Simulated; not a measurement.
Reactions of C₃H₅ClSi, SMILES `C#C[SiH2]CCl`.

Computed with an electronic-structure code on PBE0-D4/def2-TZVP structures; ΔE is electronic, products minus reactants. CCSD(T)/CBS adds triple-zeta CCSD(T) − MP2 to the extrapolated MP2 energy (def2 sets, frozen cores). This one scheme is used for every species. Functionals use def2-TZVPP. For Ge, Se outer-core shells are correlated without core-valence functions, which leaves a few kJ/mol of doubt a bond. Scalar relativity is left out up to krypton. Each species was taken in one conformer, which may not be the lowest.

```json
{"reaction": "`C#C[SiH2]CCl` + H₂O → `C#C[SiH2]O` + `CCl`", "ωB97M-V (kcal/mol)": "-24.1", "HF/CBS(def2) (kcal/mol)": "-29.8", "CCSD(T)/CBS(def2) (kcal/mol)": "-23.3"}
{"reaction": "`C#C[SiH2]CCl` + `C[NH][AlH2]` → `CN[SiH2]CCl` + `C#[C][AlH2]`", "ωB97M-V (kcal/mol)": "4.0", "HF/CBS(def2) (kcal/mol)": "2.2", "CCSD(T)/CBS(def2) (kcal/mol)": "4.3"}
{"reaction": "`C#C[SiH2]CCl` + `[SiH3]OP` → `P[SiH2]CCl` + `C#CO[SiH3]`", "ωB97M-V (kcal/mol)": "21.8", "HF/CBS(def2) (kcal/mol)": "27.3", "CCSD(T)/CBS(def2) (kcal/mol)": "23.1"}
{"reaction": "`C#C[SiH2]CCl` + NH₃ → `C#C[SiH2]CN` + HCl", "ωB97M-V (kcal/mol)": "3.7", "HF/CBS(def2) (kcal/mol)": "3.6", "CCSD(T)/CBS(def2) (kcal/mol)": "4.3"}
{"reaction": "`C#C[SiH2]CCl` + `BO` → `BO[SiH2]C#C` + `CCl`", "ωB97M-V (kcal/mol)": "-21.9", "HF/CBS(def2) (kcal/mol)": "-28.8", "CCSD(T)/CBS(def2) (kcal/mol)": "-22.5"}
{"reaction": "`C#C[SiH2]CCl` + H₂Se → `ClC[SiH2][SeH]` + `C#C`", "ωB97M-V (kcal/mol)": "-6.6", "HF/CBS(def2) (kcal/mol)": "-5.7", "CCSD(T)/CBS(def2) (kcal/mol)": "-7.2"}
{"reaction": "`C#C[SiH2]CCl` → `ClC1=CC[SiH2]1`", "ωB97M-V (kcal/mol)": "-10.2", "HF/CBS(def2) (kcal/mol)": "-3.1", "CCSD(T)/CBS(def2) (kcal/mol)": "-8.0"}
{"reaction": "`C#C[SiH2]CCl` + `O[CH2][GeH3]` → `C#C[SiH2]CO` + `Cl[CH2][GeH3]`", "ωB97M-V (kcal/mol)": "-0.5", "HF/CBS(def2) (kcal/mol)": "0.5", "CCSD(T)/CBS(def2) (kcal/mol)": "-0.4"}
{"reaction": "`C#C[SiH2]CCl` → `C=C=C([SiH3])Cl`", "ωB97M-V (kcal/mol)": "8.3", "HF/CBS(def2) (kcal/mol)": "11.3", "CCSD(T)/CBS(def2) (kcal/mol)": "10.5"}
{"reaction": "`C#C[SiH2]CCl` → `[SiH3]C1=C(Cl)C1`", "ωB97M-V (kcal/mol)": "24.3", "HF/CBS(def2) (kcal/mol)": "30.1", "CCSD(T)/CBS(def2) (kcal/mol)": "26.6"}
```

Largest T1 diagnostic: 0.014, for `BO`.

Wall times of runs on species here (2 to 13 atoms): PBE0-D4/def2-TZVPP single point (24 runs), 0.2 to 5 s each; B97M-V/def2-TZVPP single point (18 runs), 0.55 to 17 s each; wB97M-V/def2-TZVPP single point (24 runs), 0.55 to 20 s each; PBE0-D4/def2-TZVP relaxation (24 runs), 0.65 to 44 s each; CCSD(T)/def2-TZVPP single point (24 runs), 0.25 s to 7 min each; PBE0-D4/def2-TZVP vibrational analysis (18 runs), 0.8 s to 3.4 min each. They ran on 2 to 4 threads of various AMD EPYC, Arm Neoverse and Intel Xeon processors (where recorded). Some hosts were shared, and the program was a development build.
